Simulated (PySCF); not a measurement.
**How methods differ on the excitation energy of Po**

Po [Xe] 4f14 5d10 6s2 6p4 (3P) → Po [Xe] 4f14 5d10 6s2 6p3 6d1 (5D), as a difference of total energies. Calculation: PySCF 2.14, in aug-cc-pVTZ-DK3; scalar relativity by spin-free X2C-1e. Correlated levels: valence: [Xe] 4f14 5d10 frozen. The calculations carry no spin-orbit coupling.

| method | excitation energy (eV) |
| --- | --- |
| UHF | 6.026 |
| MP2 (valence) | 6.458 |
| SCS-MP2 (valence) | 6.615 |
| CCSD (valence) | 6.540 |
| CCSD(T) (valence) | 6.561 |

Task: How much does correlation contribute at CCSD(T) (valence)?

Result: 6.561 − (6.026) = 0.535 eV, measured against UHF.

Spin-orbit coupling is strong in these open shells (close to jj coupling). The scalar numbers leave it out and a first-order estimate fails, so it can dominate the gap to the real levels.

The promoted electron is Rydberg-like, and one or two diffuse shells describe it only roughly, which tends to raise the upper state.
